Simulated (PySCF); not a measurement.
Species: BGeH₆OP.
Geometry (GFN2-xTB, Å), atoms numbered from 1 in this order:
```xyz
10
BGeH6OP angstrom
P      1.9189   -0.2441    0.6120
B      0.8230    0.9155   -0.4487
O     -0.4928    0.8025   -0.4718
Ge    -1.7362   -0.2072    0.2445
H      2.9789   -0.3552   -0.2643
H      1.3245   -1.4224    0.1868
H      1.3144    1.8021   -1.0482
H     -1.8520   -1.4081   -0.6470
H     -1.3429   -0.5704    1.6447
H     -2.9270    0.6919    0.1695
```

The closed-shell SCF was solved with PySCF and density fitting under several settings on one GFN2-xTB geometry (grid level 2 and gas phase unless stated).

```
                                                       settings  basis functions  SCF cycles      E (Eh)  HOMO (eV)  LUMO (eV)  dipole (D)
                                                  PBE0/pcSseg-1              129          11  -2521.3167      -7.01      -0.35        2.14
                                                 PBE0/def2-SVPD              153          11  -2521.1259      -7.00      -0.41        2.00
HSE06/cc-pVTZ, start guess atom, fitting basis def2-qzvpp-jkfit              221          10  -2521.6738      -6.58      -0.74        1.98
                                PBE0/pcSseg-1, start guess vsap              129          21  -2521.3167      -7.01      -0.35        2.14
                                                revPBE/pcSseg-1              129          13  -2521.5769      -5.79      -1.21        2.14
                                                  PBE0/6-311G**              142          12  -2521.5523      -6.97      -0.29        2.17
```

Problem. Estimate the row for these settings: B97-D/aug-pcSseg-1, fitting basis def2-qzvpp-jkfit, level shift 0.1 Eh.

Solution. 
| settings | basis functions | SCF cycles | E (Eh) | HOMO (eV) | LUMO (eV) | dipole (D) |
| --- | --- | --- | --- | --- | --- | --- |
| B97-D/aug-pcSseg-1, fitting basis def2-qzvpp-jkfit, level shift 0.1 Eh | 189 | 11 | -2522.8323 | -5.84 | -1.22 | 1.97 |

Problem. Over all rows, what range does the HOMO–LUMO gap span?

Solution. From 4.58 eV (revPBE/pcSseg-1) to 6.68 eV (PBE0/6-311G**). The functional of the narrowest has no exact exchange, that of the widest 25 % exact exchange.

Problem. Compare two rows with the functional PBE0: PBE0/6-311G** and PBE0/pcSseg-1, start guess vsap. Which energy is lower, and by how much?

Solution. PBE0/6-311G** (142 functions) lies 0.2356 Eh or 148 kcal/mol below PBE0/pcSseg-1, start guess vsap (129 functions).

B97-D ran without the empirical dispersion term, which would shift the total energy alone. Cycle counts include a coarse-grid stage where the run had one. All basis functions are spherical, in the Pople sets too.

One conformer stands for the species.

Run times: 7 timed runs behind this (inputs of 10 atoms) took 9.5 to 36 s of wall time each (median 16 s), on one thread of various Arm Neoverse and Intel Xeon processors. Among them: PBE0/6-311G** NMR shielding, 9.5 s; TDDFT PBE0/def2-SVPD, 14 s; revPBE/pcSseg-1 NMR shielding, 16 s; PBE0/pcSseg-1 NMR shielding (2 runs), 12 to 22 s each; TDDFT HSE06/cc-pVTZ, 36 s. This isn't a like-for-like benchmark. The hosts were shared with other jobs.
